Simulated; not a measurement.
Program: an electronic-structure code.

input.yaml

```yaml
crystal:
  periodic: [false, false, false]
  atoms:
    - { symbol: B, position_ang: [0.005, 0.012877, -0.034439] }
    - { symbol: F, position_ang: [-0.035141, -0.008136, 1.285348] }
    - { symbol: C, position_ang: [1.360851, 0.02998, -0.799014] }
    - { symbol: H, position_ang: [1.67078, -1.018408, -0.960584] }
    - { symbol: H, position_ang: [1.290649, 0.500065, -1.788849] }
    - { symbol: H, position_ang: [2.154203, 0.51128, -0.208559] }
    - { symbol: Cl, position_ang: [-1.552041, -0.027757, -0.859703] }
basis:
  gaussian: { orbitals: def2-SVP }
hamiltonian:
  xc: pbe0
  dispersion: d4
md:
  timestep: 4.0
  n_steps: 25
  ensemble: nve
  temperature: 300.0
  initial_velocities: maxwell_boltzmann
  seed: 975679
  dt: 0.5
```

Command:

```bash
$ dft run input.yaml --threads 1 --pin off --max-ram 2048MiB --backend cpu --events-out ev --progress --plain --runs-dir out
```

Task: What does the program answer?

Result: The program refused the input.

```
Error: YAML parse error: error: line 23 column 3: unknown field `dt`, expected one of timestep, n_steps, ensemble, temperature, temperature_schedule, friction, pressure, stress_2d, fix_cell, beads, quantum_up_to, nose_hoover, initial_velocities, initial_site_velocities, seed, constraints, density_extrapolation, masses
  --> <input>:23:3
   |
21 |   initial_velocities: maxwell_boltzmann
22 |   seed: 975679
23 |   dt: 0.5
   |   ^ unknown field `dt`, expected one of timestep, n_steps, ensemble, temperature, temperature_schedule, friction, pressure, stress_2d, fix_cell, beads, quantum_up_to, nose_hoover, initial_velocities, initial_site_velocities, seed, constraints, density_extrapolation, masses
```

Timing: the PBE0-D4/def2-SVP dynamics run behind this (7 atoms in its input) lasted 0.02 s of wall time on one thread of Intel Xeon 6975P-C (Granite Rapids). The host was shared, so the time is rough. The program was a development build.
